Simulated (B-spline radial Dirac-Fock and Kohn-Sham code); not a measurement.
## Es⁷⁺: M4-N67N67 lines in intermediate coupling

System: the Es⁷⁺ ion, configuration [Rn] 5f6.

Input of the calculation (task.json; shells as n, l, electrons):

```json
{"items": [{
  "Z": 99,
  "q": 7,
  "cfg": [[1, 0, 2], [2, 0, 2], [2, 1, 6], [3, 0, 2], [3, 1, 6], [3, 2, 10], [4, 0, 2], [4, 1, 6], [4, 2, 10], [4, 3, 14], [5, 0, 2], [5, 1, 6], [5, 2, 10], [5, 3, 6], [6, 0, 2], [6, 1, 6]],
  "A": 252,
  "rrms": 5.8505,
  "do": ["binding", "quiet", "double"]
}]}
```

Launch: `python xray_run.py task.json out`

These are calculated numbers from an atomic code on a B-spline grid; the model is Dirac-Fock (average of configuration) total-energy differences with a finite nucleus, the Breit interaction including its frequency dependence, and self-energy and vacuum-polarisation corrections. The two-hole levels come from diagonalising the Coulomb interaction among the jj configurations; intensities are independent-particle Coulomb rates. Kinetic energies are from the vacuum level. No correlation. Open outer shells are spectators and are not coupled to the holes.

```csv
kinetic energy (eV),J,leading jj holes (weight),leading LS term (weight),intensity (%)
3302.8,0,N6N6 (0.95),¹S0 (0.64),0.8
3316.4,2,N6N6 (0.95),¹D2 (0.46),4.5
3322.1,4,N6N6 (0.99),³H4 (0.68),20.5
3328.2,1,N6N7 (1.00),³P1 (1.00),0.5
3330.1,6,N6N7 (0.98),¹I6 (0.94),50.9
3331.9,2,N6N7 (0.93),³P2 (0.58),0.9
3337.6,3,N6N7 (1.00),³F3 (1.00),2.6
3338.0,4,N6N7 (0.99),³F4 (0.36),7.4
3338.5,0,N7N7 (0.95),³P0 (0.64),0.0
3340.1,5,N6N7 (1.00),³H5 (1.00),11.1
3348.5,2,N7N7 (0.97),¹D2 (0.53),0.4
3354.7,4,N7N7 (1.00),³F4 (0.60),0.2
3356.3,6,N7N7 (0.98),³H6 (0.94),0.2
```

The strongest line, by its leading LS label ¹I6, lies at 3330.1 eV. The mean weight of the leading component is 0.98 in jj and 0.72 in LS coupling, so jj labels describe these levels better.

Run: 60 s of CPU time on 1 thread of Intel(R) Xeon(R) Platinum 8559C (shared host), peak memory 0.62 GiB.
